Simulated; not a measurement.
Reactions of F2GaHO (`[OH][Ga]([F])[F]`).

Computed with an electronic-structure code on PBE0-D4/def2-TZVP structures; ΔE is electronic, products minus reactants. CBS: MP2 limit from def2 TZ/QZ plus the TZ coupled-cluster correction, frozen cores. This one scheme is used for every species. DFT in def2-TZVPP. Elements past krypton have def2 core potentials. For Ga, Ge, Sb, Se outer-core shells are correlated without core-valence functions, which leaves a few kJ/mol of doubt a bond. Scalar relativity is left out up to krypton. Each species was taken in one conformer, which may not be the lowest.

| reaction | CCSD(T)/CBS(def2) (kJ/mol) |
| --- | --- |
| `[OH][Ga]([F])[F]` + CH₃NH₂ → `C[NH][Ga]([F])[F]` + H₂O | 2 |
| `[OH][Ga]([F])[F]` + `C[N](C)[Ge][N](C)C` → `C[N](C)[Ga]([OH])[F]` + `C[N](C)[Ge][F]` | -50 |
| `[OH][Ga]([F])[F]` + `C[Se][SiH2]O` → `C[Se][Ga]([F])[F]` + `O[SiH2]O` | -102 |
| `[OH][Ga]([F])[F]` + `N[SiH2][SiH](F)S` → `[F][Ga]([F])[F]` + `N[SiH2][SiH](O)S` | 31 |
| `[OH][Ga]([F])[F]` + H₂ → `[OH][GaH][F]` + H–F | ? |
| `[OH][Ga]([F])[F]` + `[CH3][SbH][SiH3]` → `[F][Ga]([F])[SiH3]` + `[CH3][SbH][OH]` | ? |

**Question.** Fill in the missing values. (An estimate is asked.)

**Answer.** The calculation gave: `[OH][Ga]([F])[F]` + H₂ → `[OH][GaH][F]` + H–F: +44.2 kJ/mol; `[OH][Ga]([F])[F]` + `[CH3][SbH][SiH3]` → `[F][Ga]([F])[SiH3]` + `[CH3][SbH][OH]`: +36.6 kJ/mol.

Largest T1 diagnostic: 0.015, for `[OH][GaH][F]`.

Wall-clock times of runs on species here (2 to 19 atoms): PBE0-D4/def2-TZVPP single point (19 runs), 0.05 to 8 s each on 2 to 4 threads, plus one NVIDIA H100 GPU for 2 of the runs; PBE0-D4/def2-TZVP vibrational analysis (14 runs), 0.15 s to 3 min each on 2 to 4 threads. They ran on various AMD EPYC, Arm Neoverse and Intel Xeon processors (where recorded). Some hosts and some GPUs were shared, so the times are rough. The program was a development build.
